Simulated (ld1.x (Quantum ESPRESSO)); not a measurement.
# revPBE TM dataset for curium (Cm), non-relativistic all-electron reference.

```json
{
  "Element": "Cm (Z = 96)",
  "Generator": "ld1.x (Quantum ESPRESSO) 7.5",
  "Type": "norm-conserving Troullier–Martins (Kleinman–Bylander form)",
  "Functional": "revPBE",
  "Relativity": "non-relativistic",
  "Frozen core": "[Xe] 4f14 5d10",
  "Valence charge": "18",
  "Reference configuration": "5f7 6s2 6p6 6d1 7s0 7p0 (charge +2)",
  "Partial waves": "6s (bound): rc 1.65 bohr; 6p (bound): rc 1.90 bohr; 6d (bound): rc 2.65 bohr; 5f (bound): rc 1.45 bohr",
  "Local potential": "all-electron potential smoothed inside 1.30 bohr (lloc = -2)",
  "Core correction": "none"
}
```

Results:

```
Cutoffs needed      : 140 Ry and 160 Ry (the cutoffs (Ry, on a coarse ladder) from which the occupation-weighted sum of valence levels, in a spherical-Bessel basis at the reference potential, stays within 10 and 1 mRy of its value at 400 Ry)
Ghost test          : ghost state, extra bound levels that the all-electron valence spectrum of the same l lacks: s at -86.9 eV; a true bound ghost makes a file unfit for plane-wave use (spherical-Bessel basis up to 400 Ry, 20 bohr box)
Configuration tests : 5 of 7 tests not solved or not reliable; not counted: 5f7 6s1 6p6 6d1 7s2 7p0 (solver errors, printed error -26.4 eV); 5f7 6s2 6p6 6d1 7s2 7p0 (solver errors, printed error -9.2 eV); 5f8 6s2 6p6 6d0 7s2 7p0 (solver errors, printed error -9.0 eV); 2 more
```

Generation and tests took about 3.2 s on one core of a shared server CPU.
